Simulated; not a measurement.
Start from `COB(C)N` and change one atom or group to get `COB(N)N`.

PBE0-D4/def2-TZVP geometries, multiplicity 1. Each molecule was computed in one conformer, which needn't be the lowest.

```csv
property,`COB(C)N`
size of the dipole moment (ωB97M-V/def2-TZVPP) / D,0.55
LUMO energy (ωB97M-V/def2-TZVPP) / eV,2.20
size of the dipole moment (PBE/def2-TZVPP) / D,0.52
LUMO energy (B3LYP/def2-TZVPP) / eV,0.61
HOMO energy (PBE/def2-TZVPP) / eV,-5.84
HOMO–LUMO gap (PBE/def2-TZVPP) / eV,6.03
```

Task: Give the same properties after the change, and the shifts. (Estimate.)

Result: Computed: 
```
                                          property  `COB(N)N`  shift
size of the dipole moment (ωB97M-V/def2-TZVPP) / D       1.50   0.95
             LUMO energy (ωB97M-V/def2-TZVPP) / eV       2.19  -0.01
    size of the dipole moment (PBE/def2-TZVPP) / D       1.46   0.94
               LUMO energy (B3LYP/def2-TZVPP) / eV       0.55  -0.06
                 HOMO energy (PBE/def2-TZVPP) / eV      -5.32   0.52
               HOMO–LUMO gap (PBE/def2-TZVPP) / eV       5.43  -0.60
```

Dipoles are sizes alone; their direction can turn.

B3LYP here is the variant with VWN-RPA as its local correlation; programs differ in this.

Positive LUMOs are unbound, so they and the gaps depend on the basis.

Wall times of runs on species here (12 to 13 atoms): PBE0-D4/def2-TZVPP single point (2 runs), 1.9 to 12 s each on 2 to 4 threads; PBE0-D4/def2-TZVP vibrational analysis, 1.8 min on 4 threads. They ran on AMD EPYC 7R13 or Arm Neoverse V2. The hosts were shared, so the times are rough. The program was a development build.
